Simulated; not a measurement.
Rf V, 100 electrons, occupied as [Rn] 5f14. Method: scalar-relativistic Kohn-Sham, LDA (Slater exchange, Perdew-Wang correlation), spin-unpolarised, spherical densities, finite nucleus; Fermi nuclear charge, rms radius 5.95 fm (estimated from 0.836 A^(1/3) + 0.57 fm); computed with a radial shooting solver on a logarithmic mesh with Libxc functionals.

Normalised radial functions P(r) = r R(r), r in bohr:

| r | 4f | 6p | 5f |
|---|---|---|---|
| 0.002053 | 0.0000 | 0.0117 | 0.0000 |
| 0.00276 | 0.0000 | 0.0182 | 0.0000 |
| 0.003681 | 0.0000 | 0.0279 | 0.0000 |
| 0.004909 | 0.0001 | 0.0421 | 0.0000 |
| 0.0066 | 0.0002 | 0.0631 | 0.0001 |
| 0.008803 | 0.0005 | 0.0907 | 0.0002 |
| 0.01174 | 0.0014 | 0.1251 | 0.0006 |
| 0.01566 | 0.0038 | 0.1619 | 0.0016 |
| 0.02105 | 0.0105 | 0.1904 | 0.0043 |
| 0.02808 | 0.0272 | 0.1884 | 0.0111 |
| 0.03745 | 0.0671 | 0.1311 | 0.0273 |
| 0.05036 | 0.1591 | 0.0001 | 0.0644 |
| 0.06716 | 0.3397 | -0.1650 | 0.1365 |
| 0.08958 | 0.6553 | -0.2636 | 0.2593 |
| 0.1195 | 1.1140 | -0.1672 | 0.4272 |
| 0.1606 | 1.6338 | 0.1344 | 0.5840 |
| 0.2142 | 1.9569 | 0.3608 | 0.5907 |
| 0.2858 | 1.8697 | 0.1910 | 0.3219 |
| 0.3842 | 1.3479 | -0.3084 | -0.2324 |
| 0.5124 | 0.7035 | -0.5208 | -0.8102 |
| 0.6834 | 0.2457 | -0.0842 | -1.1164 |
| 0.9115 | 0.0527 | 0.6270 | -1.0474 |
| 1.226 | 0.0058 | 0.9954 | -0.7421 |
| 1.635 | 0.0003 | 0.8353 | -0.4204 |
| 2.18 | 0.0000 | 0.4464 | -0.1855 |
| 2.931 | 0.0000 | 0.1413 | -0.0566 |
| 3.909 | 0.0000 | 0.0251 | -0.0112 |

4f: eigenvalue -726.51 eV, 0 radial nodes, <r> = 0.285 bohr, 90 % of the charge inside 0.436 bohr. 6p: eigenvalue -71.910 eV, 4 radial nodes at r = 0.0504, 0.143, 0.322, 0.707 bohr, <r> = 1.42 bohr, 90 % of the charge inside 2.04 bohr. 5f: eigenvalue -56.556 eV, 1 radial node at r = 0.343 bohr, <r> = 0.931 bohr, 90 % of the charge inside 1.46 bohr.

The run behind this took 0.14 s of wall time on one thread (processor not recorded).
